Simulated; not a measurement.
Reactions of `IB1BC1`.

Calculated with an electronic-structure code (gas phase, PBE0-D4/def2-TZVP geometries, no zero-point term in ΔE). CBS: MP2 limit from def2 TZ/QZ plus the TZ coupled-cluster correction, frozen cores. This one scheme is used for every species, atoms too. Functionals use def2-TZVPP. Open shells (•) are unrestricted, without spin–orbit coupling. Spin–orbit coupling would lower the free atoms: a little for B, C; strongly for I. Elements past krypton have def2 core potentials. For Br, Ge, Hf, I outer-core shells are correlated without core-valence functions, so the limit isn't a true one: a few kJ/mol of doubt a bond, and 10 to 20 or more in all where bonds break to atoms. Scalar relativity is left out up to krypton. Each species was taken in one conformer, which may not be the lowest. Close contacts that the SMILES don't draw, and that count in the energies: H···B 1.43 Å in `IB1BC1`; H···B 1.43 Å in `B1BC1`; H···B 1.49 Å in `BrB1BC1`.

| reaction | CCSD/CBS(def2) (eV) | CCSD(T)/def2-SVP (eV) | ωB97M-V (eV) | MP2/CBS(def2) (eV) |
| --- | --- | --- | --- | --- |
| `IB1BC1` + `[OH][Ge]([F])([Cl])[Cl]` → `OB1BC1` + `[F][Ge]([Cl])([Cl])[I]` | -0.87 | -0.96 | -0.96 | -0.79 |
| `IB1BC1` + H–F → `FB1BC1` + HI | -0.53 | -0.80 | -0.68 | -0.34 |
| `IB1BC1` → 2 B• + C• + 3 H• + I• | 24.74 | 24.12 | 25.51 | 26.15 |
| `IB1BC1` + H₂ → `B1BC1` + HI | 0.32 | 0.31 | 0.29 | 0.52 |
| `IB1BC1` + `[SiH3]S` → `[SiH3]SB1BC1` + HI | 0.02 | -0.09 | -0.04 | 0.11 |
| `IB1BC1` + HBr → `BrB1BC1` + HI | -0.02 | -0.04 | -0.06 | 0.01 |
| `IB1BC1` + H₂O → `OB1BC1` + HI | -0.46 | -0.78 | -0.60 | -0.26 |
| `IB1BC1` + `[F][Hf]([F])([F])[Cl]` → `FB1BC1` + `[F][Hf]([F])([Cl])[I]` | -0.25 | -0.23 | -0.29 | -0.22 |
| `IB1BC1` + NH₃ → `NB1BC1` + HI | -0.36 | -0.57 | -0.46 | -0.15 |

Question: Give the CCSD(T)/CBS values in the same order. (Estimate.)

Answer: Computed: -0.85, -0.50, 25.27, 0.38, 0.01, -0.02, -0.42, -0.25, -0.31 eV.

Largest T1 diagnostic: 0.016, for `[F][Hf]([F])([F])[Cl]`.

Wall-clock times of runs on species here (2 to 11 atoms): CCSD(T)/def2-SVP single point (18 runs), 0.1 to 8.5 s each on 2 to 4 threads, plus one NVIDIA H100 GPU for one of the runs; PBE0-D4/def2-TZVP vibrational analysis (18 runs), 0.15 s to 2.1 min each on 2 to 4 threads, plus one NVIDIA H100 GPU for one of the runs. They ran on various AMD EPYC and Arm Neoverse processors (where recorded). Some hosts and some GPUs were shared with other jobs. The program was a development build.
